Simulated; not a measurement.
Computed with an electronic-structure code on PBE0-D4/def2-TZVP structures; ΔE is electronic, products minus reactants. CBS: MP2 limit from def2 TZ/QZ plus the TZ coupled-cluster correction, frozen cores. This one scheme is used for every species. DFT in def2-TZVPP. HSE06 is defined as in plane-wave codes. Each species was taken in one conformer, which may not be the lowest.

Reaction (ligand exchange at a B–C bond): `BBCC` + NH₃ → `BBN` + ethane

`BBCC`:

```xyz
12

B     1.005   -1.431    0.934
B     0.051   -0.114    1.143
C    -0.591    0.817    0.063
C    -0.327    0.508   -1.405
H     0.556   -2.542    0.859
H     2.203   -1.355    0.901
H    -0.185    0.173    2.294
H    -0.279    1.843    0.309
H    -1.671    0.835    0.271
H    -0.684   -0.492   -1.668
H    -0.822    1.218   -2.072
H     0.743    0.540   -1.628
```

NH₃:

Cartesian coordinates in Å:
```
N 0.157 0.037 -0.231
H -0.058 -0.940 -0.075
H 0.626 0.374 0.601
H -0.726 0.529 -0.295
```

`BBN`:

```xyz
8

B     0.417   -0.072   -1.342
B    -0.152   -0.406    0.185
N    -0.307    0.451    1.269
H    -0.316    0.218   -2.248
H     1.572   -0.209   -1.639
H    -0.471   -1.559    0.369
H    -0.663    0.147    2.159
H    -0.080    1.431    1.249
```

`CC`:

Cartesian coordinates in Å:
```
C 0.239 0.258 -0.673
C -0.239 -0.258 0.673
H 1.310 0.474 -0.660
H 0.061 -0.472 -1.466
H -0.278 1.179 -0.953
H -1.310 -0.474 0.660
H -0.061 0.472 1.466
H 0.278 -1.179 0.953
```

| level | ΔE (kJ/mol) |
| --- | --- |
| HSE06-D4 | -128.2 |
| B2PLYP | -135.2 |
| PBE0 | -130.6 |
| RPA@PBE/def2-TZVPP | -131.7 |

What does CCSD(T)/CBS give? (Estimate.)

Computed: -127.7 kJ/mol. The listed levels differ from it by -0.5, -7.5, -2.9, -4.0 kJ/mol.

What do rigid-rotor, harmonic-oscillator terms from PBE0-D4/def2-TZVP frequencies (298.15 K, 1 bar) make of the CCSD(T)/CBS value? (Estimate.)

The program gave: ΔZPE = +9.4 kJ/mol, ΔH = -121.6 kJ/mol, ΔS = -16 J/(mol·K), ΔG = -116.8 kJ/mol. Modes under 50 cm⁻¹ make the entropy rough.

Largest T1 diagnostic among the species: 0.013.

Leaving LDA and LC-ωPBE aside and taking each functional with its dispersion term where it has one, the values, not all of them listed here, spread over 11.1 kJ/mol, from B2PLYP to B97M-V. In def2-TZVPP, CCSD(T) changes the Hartree–Fock value by +5.5 kJ/mol (the triples alone add +0.1 kJ/mol) and MP2 changes it by +4.4 kJ/mol. At CCSD(T), def2-SVP lies −22.4 kJ/mol from the extrapolated value and def2-TZVPP −2.9 kJ/mol.

CCSD(T)/CBS has its own doubt, a few kJ/mol and more with outer-core shells, so smaller differences from it don't rank the levels.

Wall times of runs on species here (4 to 12 atoms): CCSD(T)/def2-SVP single point (4 runs), 0.5 to 3.8 s each; PBE0-D4/def2-TZVPP single point (4 runs), 0.46 to 2.7 s each; LC-wPBE/def2-TZVPP single point (3 runs), 0.75 to 2.9 s each; PBE0-D4/def2-TZVP relaxation (4 runs), 2.4 to 52 s each; CCSD(T)/def2-TZVPP single point (4 runs), 1.6 s to 3.2 min each; PBE0-D4/def2-TZVP vibrational analysis (4 runs), 7.5 s to 2.3 min each. They ran on 2 threads of various AMD EPYC, Arm Neoverse and Intel Xeon processors (where recorded). Some hosts were shared, so the times are rough. The program was a development build.
